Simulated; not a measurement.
All-electron atom: Th in [Rn] 6d2 7s2.

Calculated with a radial shooting solver on a logarithmic mesh with Libxc functionals: Dirac Kohn-Sham, PBE, spin-unpolarised, spherical densities, point nucleus; open shells are shared between the two j in proportion to 2j + 1; speed of light set to 13703.6 atomic units (100 times the physical value, a model run).

Energy parts (hartree):
| part | energy |
|---|---|
| total | -24363.7462 |
| kinetic | 24359.0580 |
| electron-nucleus | -57787.2709 |
| Hartree | 9484.0474 |
| exchange-correlation | -419.5807 |

Orbitals (lengths in bohr, moments of r in powers of bohr):
\begin{tabular}{lrrr}
orbital & occ. & eigenvalue (hartree) & <1/r> \\ \hline
1s1/2 & 2 & -3526.635 & 89.44 \\
2s1/2 & 2 & -608.6468 & 21.19 \\
2p1/2 & 2 & -588.3549 & 21.23 \\
2p3/2 & 4 & -588.3456 & 21.23 \\
3s1/2 & 2 & -152.1444 & 8.322 \\
3p1/2 & 2 & -142.2774 & 8.285 \\
3p3/2 & 4 & -142.2754 & 8.285 \\
3d3/2 & 4 & -123.8469 & 8.233 \\
3d5/2 & 6 & -123.8463 & 8.233 \\
4s1/2 & 2 & -37.86344 & 3.748 \\
4p1/2 & 2 & -33.35400 & 3.669 \\
4p3/2 & 4 & -33.35347 & 3.669 \\
4d3/2 & 4 & -24.96242 & 3.514 \\
4d5/2 & 6 & -24.96229 & 3.514 \\
4f5/2 & 6 & -13.38594 & 3.265 \\
4f7/2 & 8 & -13.38590 & 3.265 \\
5s1/2 & 2 & -8.29587 & 1.719 \\
5p1/2 & 2 & -6.58672 & 1.629 \\
5p3/2 & 4 & -6.58660 & 1.629 \\
5d3/2 & 4 & -3.62346 & 1.428 \\
5d5/2 & 6 & -3.62344 & 1.428 \\
6s1/2 & 2 & -1.32736 & 0.7462 \\
6p1/2 & 2 & -0.84297 & 0.6625 \\
6p3/2 & 4 & -0.84295 & 0.6625 \\
6d3/2 & 0.8 & -0.16932 & 0.4491 \\
6d5/2 & 1.2 & -0.16932 & 0.4491 \\
7s1/2 & 2 & -0.13058 & 0.2681 \\
7p1/2 & 0 & -0.05367 & 0.2063 \\
7p3/2 & 0 & -0.05367 & 0.2063 \\
\end{tabular}

The highest occupied level is 7s1/2 at -3.553 eV. The density falls to 0.001 e/bohr^3 at r = 5.63 bohr.

Run time: the calculation behind this needed 0.28 s of wall time on one thread (processor not recorded).
